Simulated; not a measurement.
Reaction (ligand exchange at the Si–O bond): `[SiH3]O[CH2][SnH3]` + `C=CNC` → `C=CN(C)[SiH3]` + `O[CH2][SnH3]`

Computed with an electronic-structure code on PBE0-D4/def2-TZVP structures; ΔE is electronic, products minus reactants. CBS: MP2 limit from def2 TZ/QZ plus the TZ coupled-cluster correction, frozen cores. Functionals use def2-TZVPP. B3LYP here is the variant with VWN-RPA as its local correlation; programs differ in this. HSE06 is defined as in plane-wave codes. Elements past krypton have def2 core potentials. For Sn outer-core shells are correlated without core-valence functions, which leaves a few kJ/mol of doubt a bond. One conformer a species, not always the lowest.

```csv
level,ΔE (kJ/mol),difference from CCSD(T)/CBS
LDA (SPW92),24.7,-6.8
PBE-D4,29.0,-2.5
BLYP-D4,34.6,3.1
r2SCAN-D4,33.6,2.1
B97M-V,35.4,3.9
PBE0-D4,30.4,-1.1
B3LYP-D4,36.2,4.7
r2SCANh-D4,33.7,2.2
r2SCAN0-D4,33.7,2.2
HSE06-D4,30.4,-1.1
BHLYP-D4,39.7,8.2
CAM-B3LYP-D4,38.1,6.6
ωB97X-V,34.7,3.2
ωB97M-V,33.4,1.9
B2PLYP,37.0,5.5
PBE-QIDH,31.3,-0.2
PBE,31.5,0.0
revPBE,34.5,3.0
BLYP,40.5,9.0
r2SCAN,34.2,2.7
PBE0,32.4,0.9
B3LYP,40.2,8.7
r2SCANh,34.3,2.8
r2SCAN0,34.4,2.9
HSE06,32.3,0.8
BHLYP,42.0,10.5
CAM-B3LYP,40.0,8.5
LC-ωPBE,34.2,2.7
MP2/def2-SVP,29.4,-2.1
CCSD(T)/def2-SVP,30.6,-0.9
HF/def2-TZVPP,49.3,17.8
MP2/def2-TZVPP,29.3,-2.2
SCS-MP2/def2-TZVPP,33.5,2.0
CCSD/def2-TZVPP,34.0,2.5
CCSD(T)/def2-TZVPP,31.5,0.0
HF/def2-QZVPP,49.7,18.2
MP2/def2-QZVPP,29.4,-2.1
SCS-MP2/def2-QZVPP,33.6,2.1
HF/CBS(def2),49.7,18.2
MP2/CBS(def2),29.2,-2.3
CCSD(T)/CBS,31.5,0
```

Largest T1 diagnostic among the species: 0.013.

The D4 term adds −4.0 kJ/mol with B3LYP and −2.0 kJ/mol with PBE0; it sums over pairs of atoms, weighted by their polarisabilities, and B3LYP, whose exchange is more repulsive, gets the larger term. Leaving LDA and LC-ωPBE aside and taking each functional with its dispersion term where it has one, the values, not all of them listed here, spread over 13.7 kJ/mol, from revPBE-D4 to BHLYP-D4. LDA lies −6.8 kJ/mol from PBE without D4.

CCSD(T)/CBS has its own doubt, a few kJ/mol and more with outer-core shells, so smaller differences from it don't rank the levels.

Wall times of runs on species here (9 to 14 atoms): BLYP-D4/def2-TZVPP single point (4 runs), 1.8 to 2.6 s each; PBE0-D4/def2-TZVPP single point (4 runs), 2.4 to 3.5 s each; B3LYP-D4/def2-TZVPP single point (4 runs), 3.5 to 6 s each; CCSD(T)/def2-SVP single point (4 runs), 3.7 to 6 s each; wB97M-V/def2-TZVPP single point (4 runs), 8 to 12 s each; PBE0-D4/def2-TZVP vibrational analysis (4 runs), 1.7 to 3.8 min each. They ran on 2 to 4 threads of various Intel Xeon processors (where recorded). Some hosts were shared, and the program was a development build.
